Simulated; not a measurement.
Values are calculated unless marked as measured or tabulated.
Isoelectronic series with 16 electrons, each ion in its NIST ground configuration. Code: a radial shooting solver on a logarithmic mesh with Libxc functionals. Model: scalar-relativistic Kohn-Sham, SCAN, spin-unpolarised, spherical densities, finite nucleus; meta-GGA in the generalised Kohn-Sham scheme; Fermi nuclear charge, rms radius of each element as measured or else 0.836 A^(1/3) + 0.57 fm. Total energies (hartree) and orbital eigenvalues (eV):

| ion | configuration | E (hartree) | 3p | 3s | 2p |
|---|---|---|---|---|---|
| Ac73+ | [Ne] 3s2 3p4 | -19016.3087 | -9466.307 | -10379.02 | -22921.08 |
| Th74+ | [Ne] 3s2 3p4 | -19515.2344 | -9726.094 | -10683.47 | -23528.64 |
| Pa75+ | [Ne] 3s2 3p4 | -20023.8155 | -9989.870 | -10994.48 | -24145.26 |
| U76+ | [Ne] 3s2 3p4 | -20540.5168 | -10257.69 | -11311.33 | -24771.11 |
| Np77+ | [Ne] 3s2 3p4 | -21067.6710 | -10529.54 | -11635.27 | -25406.09 |
| Pu78+ | [Ne] 3s2 3p4 | -21603.0093 | -10805.50 | -11965.18 | -26050.43 |
| Am79+ | [Ne] 3s2 3p4 | -22148.6823 | -11085.56 | -12302.23 | -26704.09 |
| Cm80+ | [Ne] 3s2 3p4 | -22704.8436 | -11369.75 | -12646.56 | -27367.12 |
| Bk81+ | [Ne] 3s2 3p4 | -23270.5717 | -11658.12 | -12997.76 | -28039.65 |
| Cf82+ | [Ne] 3s2 3p4 | -23846.3948 | -11950.70 | -13356.16 | -28721.75 |
| Es83+ | [Ne] 3s2 3p4 | -24432.8964 | -12247.51 | -13722.14 | -29413.44 |
| Fm84+ | [Ne] 3s2 3p4 | -25029.9172 | -12548.59 | -14095.68 | -30114.83 |
| Md85+ | [Ne] 3s2 3p4 | -25638.2024 | -12853.96 | -14477.27 | -30825.96 |
| No86+ | [Ne] 3s2 3p4 | -26257.7860 | -13163.67 | -14866.98 | -31546.92 |
| Lr87+ | [Ne] 3s2 3p4 | -26888.4465 | -13477.74 | -15264.78 | -32277.80 |
| Rf88+ | [Ne] 3s2 3p4 | -27531.4362 | -13796.21 | -15671.45 | -33018.62 |
| Db89+ | [Ne] 3s2 3p4 | -28186.6073 | -14119.11 | -16086.98 | -33769.49 |
| Sg90+ | [Ne] 3s2 3p4 | -28854.2863 | -14446.48 | -16511.64 | -34530.49 |
| Bh91+ | [Ne] 3s2 3p4 | -29534.8166 | -14778.35 | -16945.73 | -35301.68 |
| Hs92+ | [Ne] 3s2 3p4 | -30228.8261 | -15114.76 | -17389.70 | -36083.14 |

Timing: 20 timed runs behind this needed 0.05 to 0.07 s of wall time each (median 0.06 s), on one thread (processor not recorded).
